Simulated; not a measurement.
The structure below was handed to an optimiser as a first guess. [NbO]+, multiplicity 5.

```xyz
2

Nb     0.0349    -0.0035    -1.0235
O     -0.0349     0.0035     1.0235
```
Charge +1, spin multiplicity 5.

Does this structure survive relaxation with CAM-B3LYP/def2-TZVP with def2 ECPs, unrestricted, and what comes out?

After 5 energy evaluations the energy has fallen by 3.57 kcal/mol and the intended bonds are there. The end point (C∞v): minimum.

Final geometry:
```xyz
2

Nb     0.0324    -0.0033    -0.9510
O     -0.0324     0.0033     0.9510
```

At this level the state lies 84.5 kcal/mol above the end found at multiplicity 3. At the end point <S²> = 6.00. Spin–orbit coupling is left out, which matters for heavy atoms. Bonds are judged by distance (1.2 times the sum of covalent radii, 1.32 for bridging hydrogen, 1.5 where pieces are held stiffly; atoms across a flat four-ring of two O, N, S or halogen bridges, and doubly bridged s-block atoms, are not joined).
